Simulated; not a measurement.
The numbers below are computed, except where a source is named.
Q: Species: Cm3+. Configuration: [Hg] 5f8 6p5 (not the ground configuration). Code: a radial shooting solver on a logarithmic mesh with Libxc functionals. Model: scalar-relativistic Kohn-Sham, PBE, spin-polarised, spherical densities, finite nucleus; open shells are filled with parallel spins first (spin-orbit coupling, left out, can overturn this in heavy ions); Fermi nuclear charge, rms radius 5.8153 fm. Some entries of the table are withheld. Estimate them.

| orbital | occ. | eigenvalue (hartree) | r(max) (bohr) | <1/r> (bohr^-1) |
|---|---|---|---|---|
| 1s up | 1 | -4730.530 | 0.007511 | 132.6 |
| 1s down | 1 | -4730.529 | 0.007511 | 132.6 |
| 2s up | 1 | -900.0315 | 0.04519 | 31.29 |
| 2s down | 1 | -900.0301 | 0.04519 | 31.29 |
| 2p up | 3 | -736.7264 | 0.03909 | 25.51 |
| 2p down | 3 | -736.7246 | 0.03909 | 25.51 |
| 3s up | 1 | -231.0536 | 0.1282 | 11.49 |
| 3s down | 1 | -231.0273 | 0.1282 | 11.49 |
| 3p up | 3 | -186.1600 | 0.1321 | 9.879 |
| 3p down | 3 | -186.1322 | 0.1321 | 9.880 |
| 3d up | 5 | -149.6203 | 0.1082 | 9.118 |
| 3d down | 5 | -149.5985 | 0.1082 | 9.118 |
| 4s up | 1 | -61.00690 | 0.2849 | 5.029 |
| 4s down | 1 | -60.98923 | 0.2849 | 5.028 |
| 4p up | 3 | -46.35925 | 0.3065 | 4.376 |
| 4p down | 3 | -46.34438 | 0.3065 | 4.376 |
| 4d up | 5 | -32.46349 | 0.3092 | 3.952 |
| 4d down | 5 | -32.44698 | 0.3092 | 3.952 |
| 4f up | 7 | -18.06222 | 0.2663 | 3.613 |
| 4f down | 7 | -18.03646 | 0.2664 | 3.613 |
| 5s up | 1 | -14.53108 | 0.5858 | 2.297 |
| 5s down | 1 | -14.44790 | 0.5850 | 2.304 |
| 5p up | 3 | -9.92035 | 0.6531 | 1.968 |
| 5p down | 3 | -9.81289 | 0.6518 | 1.976 |
| 5d up | 5 | -5.29425 | (1) | 1.643 |
| 5d down | 5 | -5.16293 | (2) | 1.651 |
| 6s up | 1 | (3) | 1.236 | 0.9828 |
| 6s down | 1 | (4) | 1.238 | 0.9753 |
| 6p up | 3 | -1.84723 | 1.482 | 0.7806 |
| 6p down | 2 | -1.72457 | 1.494 | 0.7648 |
| 5f up | 7 | -1.12865 | 0.9260 | 1.089 |
| 5f down | 1 | -0.98471 | 0.9211 | 1.077 |

A: 
(1) 5d up r(max) (bohr): 0.7330
(2) 5d down r(max) (bohr): 0.7306
(3) 6s up eigenvalue (hartree): -2.95424
(4) 6s down eigenvalue (hartree): -2.80508

The run behind this took 0.36 s of wall time on one thread (processor not recorded).
